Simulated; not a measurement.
Ni(CO)4, triplet (set in the input; the ground state is a closed-shell singlet; the unrestricted triplet solution is spin-contaminated), at a GFN2-xTB geometry (such geometries of metal compounds can be far from the true shape); the program with B3LYP/STO-3G.

A correct input:

The input:
Input:
```yaml
crystal:
  periodic: [false, false, false]
  atoms:
    - {symbol: Ni, position_ang: [0.00716958, -0.10500143, 0.01268460]}
    - {symbol: O, position_ang: [0.22122403, 1.62077870, -2.32824685]}
    - {symbol: C, position_ang: [0.20544043, 0.89508940, -1.43958209]}
    - {symbol: O, position_ang: [0.43859388, -1.16884035, 2.72846362]}
    - {symbol: C, position_ang: [0.32501575, -1.06946072, 1.58641306]}
    - {symbol: O, position_ang: [-0.23381663, -1.83020528, -2.36616662]}
    - {symbol: C, position_ang: [-0.15307730, -1.44864736, -1.28221529]}
    - {symbol: O, position_ang: [-0.47403876, 2.08179512, 1.88096077]}
    - {symbol: C, position_ang: [-0.34678697, 1.17498776, 1.18950829]}
basis:
  gaussian:
    orbitals: STO-3G
hamiltonian:
  xc: b3lyp
magnetization: {spin_polarized: true, initial_magnetization: 2}
```

It converges to -1938.58453 Eh.

Edit:
```diff
-    - {symbol: O, position_ang: [0.43859388, -1.16884035, 2.72846362]}
+    - {symbol: O, position_ang: [0.35908919, -1.09927461, 1.92902823]}
```

Task: What does the program do after this edit?

Result: Two atoms were placed far too close. The run ends without an error, but with the wrong result: -1920.77405 Eh against -1938.58453 Eh for the correct input (17.81 Eh). Signs: <S^2> 2.67 in place of 2.42.

Edit:
```diff
   xc: b3lyp
-magnetization: {spin_polarized: true, initial_magnetization: 2}
+magnetization: {spin_polarized: true, initial_magnetization: 3}
```

Task: What does the program do after this edit?

Result: initial_magnetization was given the multiplicity, not the unpaired electrons. The program stops before any SCF cycle: `Error: a molecule whose nuclei and cores have a total charge of 84 cannot have a net charge of 0 together with 3 unpaired electrons`.

Edit:
```diff
   atoms:
-    - {symbol: Ni, position_ang: [0.00716958, -0.10500143, 0.01268460]}
+    - {symbol: Ni, position: [0.00716958, -0.10500143, 0.01268460]}
```

Task: Predict the outcome of the edited job.

Result: position was typed without its unit. The program stops before any SCF cycle: `Error: invalid value for 'crystal.atoms': an atom of a molecule in open space has symbol and position_ang alone`.
